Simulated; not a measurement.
A set of 12 reactions (group exchange), with CCSD(T)/CBS values in kJ/mol:

| reaction | ΔE |
| --- | --- |
| `CBC(C)N` + `C=CF` → `C=C(F)BC` + `CCN` | -28.5 |
| `B[CH2][AlH][GeH3]` + `CBC` → `C[B](C)[GeH3]` + `B[CH2][AlH2]` | 36.1 |
| `CC(C)B(O)O` + `C[NH][InH2]` → `C[NH][InH][CH3]` + `CCB(O)O` | -30.0 |
| `C[SiH]([SiH3])[SeH]` + `COC(C)=O` → `CC(=O)[SeH]` + `CO[SiH](C)[SiH3]` | 30.1 |
| `NB[SiH2]O` + CH₄ → `C[SiH2]BN` + H₂O | 85.5 |
| `[BH2][SnH2][CH2]Cl` + SiH₄ → `[SiH3][SnH2][CH2]Cl` + BH₃ | -22.8 |
| `OC[SiH](O)[SiH3]` + `C=O` → `O=C[SiH](O)CO` + SiH₄ | -2.9 |
| `C[Se][GeH2][BH][InH2]` + `CF` → `C[Se][GeH2][F]` + `C[BH][InH2]` | -113.6 |
| `[CH3][Ga]([F])[SiH3]` + CH₄ → `C[SiH3]` + `[CH3][GaH][F]` | 28.6 |
| `CC(=S)[SeH]` + `[SnH4]` → `[SeH][SnH3]` + `CC=S` | -96.3 |
| `CC1(C)C=N1` + `[NH2][AlH][OH]` → `[CH3][Al]([NH2])[OH]` + `CC1C=N1` | -29.1 |
| `CN[SiH](N)O` + `CC#N` → `CN[SiH](C)O` + `N#CN` | 106.5 |

Calculated with an electronic-structure code (gas phase, PBE0-D4/def2-TZVP geometries, no zero-point term in ΔE). CBS: MP2 limit from def2 TZ/QZ plus the TZ coupled-cluster correction, frozen cores. This one scheme is used for every species. Functionals use def2-TZVPP. Elements past krypton have def2 core potentials. For Ga, Ge, In, Se, Sn outer-core shells are correlated without core-valence functions, which leaves a few kJ/mol of doubt a bond. Scalar relativity is left out up to krypton. One conformer a species, not always the lowest. Close contacts that the SMILES don't draw, and that count in the energies: Cl···B 2.10 Å in `[BH2][SnH2][CH2]Cl`; In···Se 2.97 Å in `C[Se][GeH2][BH][InH2]`.

Give the mean, mean absolute and largest difference (level minus CCSD(T)/CBS, kJ/mol) for: PBE-D4, r2SCAN-D4, ωB97X-V, ωB97M-V, r2SCAN, PBE0, MP2/def2-TZVPP, SCS-MP2/def2-TZVPP, CCSD/def2-TZVPP, CCSD(T)/def2-TZVPP, HF/def2-QZVPP, SCS-MP2/def2-QZVPP, HF/CBS(def2), CCSD/CBS(def2). (An estimate is asked.)

Computed: 
```tsv
level	mean	mean absolute	largest
PBE-D4	2.2	7.8	-20.7
r2SCAN-D4	0.3	5.7	15.6
ωB97X-V	-0.9	5.0	-17.4
ωB97M-V	-1.5	4.8	-17.3
r2SCAN	0.0	5.9	-17.1
PBE0	0.2	6.4	-14.9
MP2/def2-TZVPP	-0.2	4.6	15.2
SCS-MP2/def2-TZVPP	-1.5	5.5	-18.4
CCSD/def2-TZVPP	-1.0	3.2	-12.6
CCSD(T)/def2-TZVPP	0.3	2.6	10.8
HF/def2-QZVPP	-7.8	14.9	-45.5
SCS-MP2/def2-QZVPP	-1.9	4.8	-16.7
HF/CBS(def2)	-7.9	15.0	-45.9
CCSD/CBS(def2)	-1.3	2.3	-7.9
```

The largest T1 diagnostic in the set is 0.016, for `C[NH][InH2]` (customary mark 0.02).

CCSD(T)/CBS is a level of theory with its own doubt, and the functionals carry their triple-zeta basis error, so these figures describe this set and don't rank the functionals.

Wall times of runs on species here (3 to 15 atoms): PBE-D4/def2-TZVPP single point (46 runs), 0.25 to 12 s each on 2 to 4 threads, plus one NVIDIA H100 GPU for 3 of the runs; B97M-V/def2-TZVPP single point (35 runs), 0.55 to 15 s each on 2 to 4 threads, plus one NVIDIA H100 GPU for one of the runs; PBE0-D4/def2-TZVP relaxation (46 runs), 0.8 s to 3.4 min each on 2 to 4 threads, plus one NVIDIA H100 GPU for 3 of the runs; PBE0-D4/def2-TZVP vibrational analysis (35 runs), 0.8 s to 4.5 min each on 2 to 4 threads, plus one NVIDIA H100 GPU for one of the runs. They ran on various AMD EPYC, Arm Neoverse and Intel Xeon processors (where recorded). Some hosts and some GPUs were shared, and the program was a development build.
